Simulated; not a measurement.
Reactions of C2H9BSSi, SMILES `CB[SiH2]SC`.

Calculated with an electronic-structure code (gas phase, PBE0-D4/def2-TZVP geometries, no zero-point term in ΔE). CBS: MP2 limit from def2 TZ/QZ plus the TZ coupled-cluster correction, frozen cores. This one scheme is used for every species. Functionals use def2-TZVPP. def2 core potentials past Kr. For Ge, Te outer-core shells are correlated without core-valence functions, which leaves a few kJ/mol of doubt a bond. Scalar relativity is left out up to krypton. Each species was taken in one conformer, which may not be the lowest.

| reaction | CCSD(T)/CBS(def2) (kJ/mol) |
| --- | --- |
| `CB[SiH2]SC` + `N[SiH2]O[SiH](N)F` → `CBO[SiH](N)F` + `CS[SiH2][SiH2]N` | -25 |
| `CB[SiH2]SC` + silanol → `CS[SiH2]O[SiH3]` + `BC` | -133 |
| `CB[SiH2]SC` + `N[SiH2]F` → `CS[SiH2][SiH2]N` + `CBF` | -8 |
| `CB[SiH2]SC` + `O[SiH2][SiH3]` → `CBO[SiH2][SiH3]` + `CS[SiH3]` | ? |
| `CB[SiH2]SC` + `B[O][GeH2][CH3]` → `BO[SiH2]SC` + `C[BH][GeH2][CH3]` | -66 |
| `CB[SiH2]SC` + `F[CH2][GeH3]` → `CS[SiH2][GeH3]` + `CBCF` | -68 |
| `CB[SiH2]SC` + `O[SiH2]F` → `CBO[SiH2]F` + `CS[SiH3]` | -154 |
| `CB[SiH2]SC` + `C[SiH2]N` → `CBN[SiH2]C` + `CS[SiH3]` | ? |
| `CB[SiH2]SC` + H₂Te → `CB[TeH]` + `CS[SiH3]` | -96 |
| `CB[SiH2]SC` + `COCO` → `CBCO` + `CO[SiH2]SC` | ? |

(1) Fill in the missing values. (Best estimate.)

Largest T1 diagnostic: 0.013, for `CB[TeH]`.

Answers

(1) The program gave: `CB[SiH2]SC` + `O[SiH2][SiH3]` → `CBO[SiH2][SiH3]` + `CS[SiH3]`: -156.6 kJ/mol; `CB[SiH2]SC` + `C[SiH2]N` → `CBN[SiH2]C` + `CS[SiH3]`: -153.6 kJ/mol; `CB[SiH2]SC` + `COCO` → `CBCO` + `CO[SiH2]SC`: -152.2 kJ/mol.

Wall times of runs on species here (3 to 15 atoms): PBE0-D4/def2-TZVPP single point (27 runs), 0.25 to 12 s each on 2 to 4 threads, plus one NVIDIA H100 GPU for 4 of the runs; PBE0-D4/def2-TZVP vibrational analysis (18 runs), 1.5 s to 4.3 min each on 2 to 4 threads, plus one NVIDIA H100 GPU for one of the runs. They ran on various AMD EPYC, Arm Neoverse and Intel Xeon processors (where recorded). Some hosts and some GPUs were shared, and the program was a development build.
